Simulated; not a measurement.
All-electron atom: Cm L in [Kr] 4d10 4f1 (the NIST ground configuration).

All-electron calculation, scalar-relativistic Kohn-Sham, exchange-only LDA, spin-polarised, spherical densities, point nucleus; open shells are filled with parallel spins first (spin-orbit coupling, left out, can overturn this in heavy ions). Program: a radial shooting solver on a logarithmic mesh with Libxc functionals.

Energy parts (eV):
part                   energy
total              -805231.03
kinetic             975711.84
electron-nucleus  -1945880.60
Hartree             175580.49
exchange            -10642.75

Orbitals (lengths in bohr, moments of r in powers of bohr):
| orbital | occ. | eigenvalue (eV) | <r^2> |
|---|---|---|---|
| 1s up | 1 | -131212.8 | 0.0002311 |
| 1s down | 1 | -131212.8 | 0.0002311 |
| 2s up | 1 | -26824.78 | 0.003434 |
| 2s down | 1 | -26824.66 | 0.003434 |
| 2p up | 3 | -22341.29 | 0.003150 |
| 2p down | 3 | -22341.17 | 0.003150 |
| 3s up | 1 | -8565.788 | 0.02176 |
| 3s down | 1 | -8563.721 | 0.02175 |
| 3p up | 3 | -7329.050 | 0.02363 |
| 3p down | 3 | -7326.847 | 0.02363 |
| 3d up | 5 | -6345.838 | 0.01965 |
| 3d down | 5 | -6344.093 | 0.01964 |
| 4s up | 1 | -3715.231 | 0.09004 |
| 4s down | 1 | -3712.450 | 0.09008 |
| 4p up | 3 | -3277.774 | 0.1022 |
| 4p down | 3 | -3275.220 | 0.1022 |
| 4d up | 5 | -2891.527 | 0.1036 |
| 4d down | 5 | -2888.974 | 0.1037 |
| 4f up | 1 | -2539.688 | 0.08728 |
| 4f down | 0 | -2536.614 | 0.08737 |

The highest occupied level is 4f up at -2539.7 eV. Spin moment in Bohr magnetons: 1. Summed over all electrons, <r^2> = 2.325 bohr^2, which gives a Langevin (diamagnetic) susceptibility term of -1.84 x 10^-6 cm^3/mol.

The run behind this took 0.29 s of wall time on one thread (processor not recorded).
